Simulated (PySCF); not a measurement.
SMILES [H][Sn]([CH3])([CH3])[O]C, C3H10OSn: shieldings with and without spin–orbit coupling

Geometry (Å), atoms numbered from 1 in this order:
```xyz
15

Sn    0.049    0.567    0.422
H     0.189    0.720    2.135
C     1.930    0.061   -0.485
H     1.788   -0.088   -1.565
H     2.330   -0.864   -0.046
H     2.656    0.872   -0.328
C    -0.935    2.217   -0.511
H    -0.286    3.104   -0.517
H    -1.863    2.453    0.026
H    -1.182    1.944   -1.547
O    -1.213   -0.945    0.072
C    -0.926   -2.234    0.506
H     0.019   -2.642    0.090
H    -1.733   -2.916    0.182
H    -0.858   -2.323    1.611
```

Calculated values (PySCF integrals, density fitting): GIAO shieldings, PBE0/pcSseg-1 (x2c-TZVPall-2c with s functions decontracted on Sn), isolated molecule, Gaussian nuclear model, structure from PBE0-D3(BJ)/def2-SVP.

Equivalent atoms are averaged.

Isotropic shieldings, SFX2C-1e:
```csv
atoms,σ (ppm)
Sn1,2494
O11,334.0
C3/C7,191.8
C12,127.5
H2,25.83
H4/H5/H6/H8/H9/H10,30.97
H13/H14/H15,27.52
```

Question: What does spin–orbit coupling add to each value?

Answer: 
```
             atoms  place against the nearest atom past Zn  spin change  σ, full (ppm)
               Sn1                                  itself         +837           3331
               O11                                  bonded         +7.2          341.2
             C3/C7                                  bonded         -0.9          190.9
               C12                            2 bonds away         +0.4          128.0
                H2                                  bonded        -1.65          24.18
H4/H5/H6/H8/H9/H10                            2 bonds away        -0.11          30.86
       H13/H14/H15                            3 bonds away        -0.04          27.48
```

Spin change: spin–orbit X2C less spin-free X2C; at a heavy nucleus it also holds the spin-dependent field terms, which shield all compounds of the element alike (a few ppm at F already). Among H and C the largest spin change is at H2 (bonded): deshielded by 1.65 ppm, so its chemical shift rises against a spin-free estimate.

Question: How much does spin–orbit coupling lower the total energy, and what happens to the HOMO–LUMO gap?

Answer: With screened-nuclear spin–orbit coupling the energy falls by 22.5 eV, nearly all of it in the cores of the heavy atoms; the gap stays at 7.63 eV.

Timing: of two timed runs behind this (inputs of 15 atoms), the shorter took 43 s of wall time and the longer 1.8 min, on one thread of Intel Xeon Platinum 8488C. The hosts were shared with other jobs, which can slow a run.
